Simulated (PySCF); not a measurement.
Isomers of C2H5NSi. Gas-phase values, no solvent. One relaxed conformer stands for each flexible species; it need not be the lowest. Strings in code marks are SMILES.

The four lowest singlet excitations (Tamm–Dancoff). Method: PySCF 2.14.0 with B3LYP-D3(BJ)/def2-TZVP. B3LYP has the VWN-RPA correlation part, as in Gaussian. Excitations are Tamm–Dancoff values on a coarser integration grid. The basis has no diffuse functions, so Rydberg states are missing or too high.

```
state  energy (eV)  wavelength (nm)  oscillator strength
-----  -----------  ---------------  -------------------
S1            3.83              324                0.000
S2            4.66              266                0.808
S3            5.77              215                0.020
S4            5.80              214                0.033
```

Problem. Say which member gives these states.
A) `C=CN=[SiH2]` (C–C–N–Si torsion 55°)
B) `C=NC=[SiH2]` (C–N–C–Si torsion 180°)
C) `CN=C=[SiH2]`
D) `NC#C[SiH3]`

Solution. B, `C=NC=[SiH2]` (C–N–C–Si torsion 180°)
